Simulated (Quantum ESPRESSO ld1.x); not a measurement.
Tb12+, 53 electrons, occupied as [Kr] 4d10 4f5 5s2. Calculated with ld1.x of Quantum ESPRESSO 7.5: scalar-relativistic Kohn-Sham, revPBE, spin-unpolarised, spherical densities, point nucleus.

Unscreened Slater integrals over Kohn-Sham orbitals (eV).

F0(4f,4f): 37.006
F2(4f,4f): 18.523
F4(4f,4f): 11.826
F6(4f,4f): 8.5688
F0(4f,5s): 25.543
G3(4f,5s): 3.9624
F0(4f,4d): 38.557
F2(4f,4d): 19.179
F4(4f,4d): 12.420
G1(4f,4d): 22.341
G3(4f,4d): 14.341
G5(4f,4d): 10.230
F0(4f,4p): 39.690
F2(4f,4p): 19.940
G2(4f,4p): 17.430
G4(4f,4p): 12.162
F0(4f,4s): 40.605
G3(4f,4s): 14.535
F0(5s,5s): 21.691
F0(5s,4d): 26.098
G2(5s,4d): 3.0261
F0(5s,4p): 26.387
G1(5s,4p): 2.3149
F0(5s,4s): 26.607
G0(5s,4s): 1.6467
F0(4d,4d): 40.623
F2(4d,4d): 20.763
F4(4d,4d): 13.952
F0(4d,4p): 41.854
F2(4d,4p): 21.564
G1(4d,4p): 27.349
G3(4d,4p): 17.197
F0(4d,4s): 42.848
G2(4d,4s): 21.352
F0(4p,4p): 43.258
F2(4p,4p): 22.710
F0(4p,4s): 44.348
G1(4p,4s): 30.165
F0(4s,4s): 45.550

Derived for the open shells (J is the average intra-shell exchange parameter used in DFT+U). 4f: F4/F2 = 0.638, F6/F2 = 0.463, J = (286 F2 + 195 F4 + 250 F6)/6435 = 1.514 eV.

Timing: the run behind this took 0.77 s of wall time on one thread (processor not recorded).
